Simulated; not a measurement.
Isomers of C$_{2}$H$_{7}$FSi$_{2}$, relaxed with PBE0-D4/def2-TZVP; electronic energies, one conformer each and not always the lowest. Functionals use def2-TZVPP; CBS adds triple-zeta CCSD(T) − MP2 to the MP2 limit of def2-TZVPP and def2-QZVPP.

**Question.** Order them by energy at frozen-core CCSD(T)/CBS, lowest first. (Estimate.)
A. `FC1([SiH3])C[SiH2]1`
B. `F[C@H]1C[Si@H]1[SiH3]`
C. `FC1C[SiH2][SiH2]1`
D. `C[Si@H]1[SiH2][C@H]1F`
E. `FC1[SiH2]C[SiH2]1`
F. `C[C@H]1[SiH2][Si@@H]1F`
G. `C=C[SiH2][SiH2]F`

**Answer.** G (0.0 kcal/mol), F (8.8 kcal/mol), E (34.3 kcal/mol), C (43.9 kcal/mol), B (59.1 kcal/mol), D (60.9 kcal/mol), A (62.3 kcal/mol).

**Question.** How do B2PLYP, PBE-D4, B3LYP-D4, ωB97M-V place them (kcal/mol, against `C=C[SiH2][SiH2]F`)? (An estimate is asked.)

**Answer.** The program gave:
```
                  isomer  B2PLYP  PBE-D4  B3LYP-D4  ωB97M-V
 `C[Si@H]1[SiH2][C@H]1F`    61.4    49.9      59.2     54.3
     `FC1[SiH2]C[SiH2]1`    35.5    29.0      35.1     29.6
     `FC1C[SiH2][SiH2]1`    45.1    36.8      44.3     40.2
 `F[C@H]1C[Si@H]1[SiH3]`    59.0    49.6      58.1     55.3
   `FC1([SiH3])C[SiH2]1`    62.6    55.7      61.8     57.7
`C[C@H]1[SiH2][Si@@H]1F`     9.9     4.3      10.5      6.9
```

B3LYP here is the variant with VWN-RPA as its local correlation; programs differ in this.

Wall-clock times of runs on species here (12 atoms): PBE-D4/def2-TZVPP single point (7 runs), 1.6 to 3.1 s each; PBE0-D4/def2-TZVP vibrational analysis (3 runs), 2.9 to 3.4 min each. They ran on 4 threads of various Arm Neoverse and Intel Xeon processors (where recorded). Some hosts were shared with other jobs. The program was a development build.
